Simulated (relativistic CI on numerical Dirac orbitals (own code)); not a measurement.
## Electric-dipole transitions in Rf LXXVIII

Calculated at this level of theory: Dirac-Coulomb-Breit CI, separate exchange-only KLI orbitals for each configuration, model QED, unscaled Slater integrals (own radial code, finite nucleus).

Configuration list (outside the closed core [Ne]): 3s²3p⁶3d⁹, 3s²3p⁵3d¹⁰, 3s3p⁶3d¹⁰, 3s²3p⁶3d⁸4s, 3s²3p⁶3d⁸4p, 3s²3p⁴3d¹⁰4s, 3s²3p⁶3d⁸4d, 3s²3p⁵3d⁹4s, 3s²3p⁶3d⁸4f, 3s²3p⁴3d¹⁰4p, 3s²3p⁶3d⁷4s², 3s²3p⁵3d⁹4p, 3s²3p⁴3d¹⁰4d, 3s²3p⁶3d⁷4s4p, 3s3p⁵3d¹⁰4s, 3s²3p⁵3d⁹4d, 3s²3p⁶3d⁷4s4d, 3s²3p⁶3d⁸5s, 3s²3p⁶3d⁷4p², 3s3p⁵3d¹⁰4p, 3s²3p⁵3d⁹4f, 3s²3p⁵3d⁸4s², 3s3p⁶3d⁹4s, 3s²3p⁶3d⁸5p, 3s²3p⁶3d⁷4p4d, 3s3p⁵3d¹⁰4d, 3s²3p⁶3d⁸5d, 3s²3p⁵3d⁸4s4p, 3s²3p⁶3d⁸5f, 3s²3p⁶3d⁸5g, 3p⁶3d¹⁰4s, 3s²3p⁶3d⁷4d², 3s3p⁶3d⁹4p, 3s²3p⁵3d⁸4s4d, 3s²3p⁵3d⁸4p², 3s²3p⁴3d⁹4s². Levels of other configurations are missing.

```
λ vac (nm)                    Lower                     Upper   A (s⁻¹)  E lower (eV)  E upper (eV)
   0.21720      3s²3p⁶3d⁹ ²D5/2 [1]  3s²3p⁵3d⁹4d ²F°7/2 [301]  2.56e+14          0.00       5708.18
   0.21728      3s²3p⁶3d⁹ ²D5/2 [1]  3s²3p⁵3d⁹4d ²D°5/2 [300]  3.08e+14          0.00       5706.30
   0.21761      3s²3p⁶3d⁹ ²D3/2 [2]  3s²3p⁵3d⁹4d ²D°3/2 [376]  5.04e+14        337.56       6035.22
   0.21767      3s²3p⁶3d⁹ ²D3/2 [2]  3s²3p⁵3d⁹4d ²F°5/2 [375]  4.37e+14        337.56       6033.42
   0.21831      3s²3p⁶3d⁹ ²D5/2 [1]  3s²3p⁵3d⁹4d ²F°7/2 [289]  2.04e+14          0.00       5679.33
   0.21895      3s²3p⁶3d⁹ ²D5/2 [1]  3s²3p⁵3d⁹4d ²D°5/2 [274]  2.97e+14          0.00       5662.78
   0.23026      3s²3p⁶3d⁹ ²D3/2 [2]  3s²3p⁶3d⁸4f ²F°5/2 [308]  8.59e+14        337.56       5722.03
   0.23076      3s²3p⁶3d⁹ ²D5/2 [1]  3s²3p⁶3d⁸4f ²D°5/2 [225]  1.63e+15          0.00       5372.84
   0.23084      3s²3p⁶3d⁹ ²D5/2 [1]  3s²3p⁶3d⁸4f ²F°7/2 [224]  1.68e+15          0.00       5370.93
   0.23095      3s²3p⁶3d⁹ ²D5/2 [1]  3s²3p⁶3d⁸4f ²D°3/2 [223]  4.88e+14          0.00       5368.50
   0.23107      3s²3p⁶3d⁹ ²D5/2 [1]  3s²3p⁶3d⁸4f ²P°3/2 [221]  1.09e+15          0.00       5365.63
   0.23120      3s²3p⁶3d⁹ ²D3/2 [2]  3s²3p⁶3d⁸4f ²D°3/2 [295]  1.30e+15        337.56       5700.16
   0.23124      3s²3p⁶3d⁹ ²D3/2 [2]  3s²3p⁶3d⁸4f ²F°5/2 [294]  8.38e+14        337.56       5699.25
   0.24376      3s²3p⁶3d⁹ ²D3/2 [2]  3s²3p⁶3d⁸4f ²P°1/2 [241]  1.86e+15        337.56       5423.96
   0.24376      3s²3p⁶3d⁹ ²D5/2 [1]  3s²3p⁶3d⁸4f ²F°7/2 [163]  6.51e+14          0.00       5086.35
   0.24382      3s²3p⁶3d⁹ ²D3/2 [2]  3s²3p⁶3d⁸4f ²D°3/2 [240]  1.61e+15        337.56       5422.70
   0.24397      3s²3p⁶3d⁹ ²D3/2 [2]  3s²3p⁶3d⁸4f ²F°5/2 [239]  1.45e+15        337.56       5419.49
   0.24434    3s²3p⁵3d¹⁰ ²P°3/2 [3]   3s²3p⁵3d⁹4f ²D5/2 [371]  1.25e+15        949.98       6024.24
   0.24445      3s²3p⁶3d⁹ ²D5/2 [1]  3s²3p⁶3d⁸4f ²F°7/2 [156]  7.79e+14          0.00       5071.94
   0.24448      3s²3p⁶3d⁹ ²D5/2 [1]  3s²3p⁶3d⁸4f ²D°5/2 [155]  1.23e+15          0.00       5071.41
   0.24463    3s²3p⁵3d¹⁰ ²P°3/2 [3]   3s²3p⁵3d⁹4f ²P3/2 [366]  1.26e+15        949.98       6018.11
   0.24528    3s²3p⁵3d¹⁰ ²P°3/2 [3]   3s²3p⁵3d⁹4f ²P1/2 [362]  1.22e+15        949.98       6004.68
   0.24552      3s²3p⁶3d⁹ ²D5/2 [1]  3s²3p⁶3d⁸4f ²P°3/2 [149]  4.80e+14          0.00       5049.93
    1.2867    3s²3p⁶3d⁸4s ⁴F9/2 [6]   3s²3p⁵3d⁹4s ⁴D°7/2 [51]  1.07e+13       3536.69       4500.29
    1.3817  3s²3p⁶3d⁸4p ²G°9/2 [12]   3s²3p⁶3d⁸4d ²H11/2 [58]  1.33e+13       3717.11       4614.44
    1.4787    3s²3p⁶3d⁸4s ²D5/2 [8]   3s²3p⁶3d⁸4p ²F°7/2 [41]  9.88e+12       3552.63       4391.09
    1.4798    3s²3p⁶3d⁸4s ⁴F9/2 [6]   3s²3p⁶3d⁸4p ⁴F°9/2 [38]  5.80e+12       3536.69       4374.51
    1.4859   3s²3p⁶3d⁸4s ⁴F7/2 [16]   3s²3p⁶3d⁸4p ⁴G°9/2 [72]  1.14e+13       3874.21       4708.61
    1.4870    3s²3p⁶3d⁸4s ⁴F9/2 [6]  3s²3p⁶3d⁸4p ⁴G°11/2 [35]  1.13e+13       3536.69       4370.50
    1.4910   3s²3p⁶3d⁸4s ²G9/2 [20]  3s²3p⁶3d⁸4p ²H°11/2 [79]  1.13e+13       3895.40       4726.93
```

Terms are leading LS components. Brackets give the number of a level in order of energy, since labels repeat. The list gives strong lines, with weight on those to low levels, without lines whose two gauges differ by over a factor of 2.5, among the lowest 400 of 5304 levels, so that lines to higher ones, which can be the strongest, are missing. Levels whose partners in the same complex of configurations lie outside the list can be far off, and so can their lines. Rates are taken at the computed energies, electric ones in the length gauge.

At this charge energies of transitions that change n are usually good to better than 1 %, and those within a shell (Δn = 0) to a few per cent.

LS names give the leading component of a level, which can be under half, so a name can repeat, a term be missing and a line seem to break the LS rules.

Timing: the run behind this needed 5.5 s of wall time on one thread (processor not recorded).
